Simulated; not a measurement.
Polarisabilities and homonuclear dispersion coefficients (atomic units). Level of theory: non-relativistic Kohn-Sham, LDA (Slater exchange, VWN5 correlation), spin-unpolarised, spherical densities, point nucleus (a radial shooting solver on a logarithmic mesh with Libxc functionals). Response by self-consistent Sternheimer equations with the Hartree and adiabatic LDA kernel. "Uncoupled" leaves out the induced potential. Quadrupole and octupole values are given only where no p, d or f shell is open.

| species | configuration | alpha1 (bohr^3) | alpha1, uncoupled | C6 | recommended alpha1 |
|---|---|---|---|---|---|
| Ca3+ | [Ne] 3s2 3p5 | 2.549 | 4.118 | 6.866 | - |
| F | [He] 2s2 2p5 | 4.199 | 4.888 | 11.36 | 3.74 +/- 0.08 |
| B | [He] 2s2 2p1 | 25.04 | 37.10 | 124.0 | 20.5 +/- 0.1 |
| S | [Ne] 3s2 3p4 | 21.55 | 32.36 | 149.6 | 19.4 +/- 0.1 |
| Ar2+ | [Ne] 3s2 3p4 | 4.859 | 7.884 | 17.09 | - |

Recommended values: Schwerdtfeger and Nagle, table of static dipole polarisabilities (2023 update), measured or computed.

Beside tabulated values, note that spin-unpolarised runs miss the spin-polarisation part of the exchange energy of open shells.

Run times: 5 timed runs behind this took 0.3 to 0.56 s of wall time each (median 0.51 s), on one thread (processor not recorded).
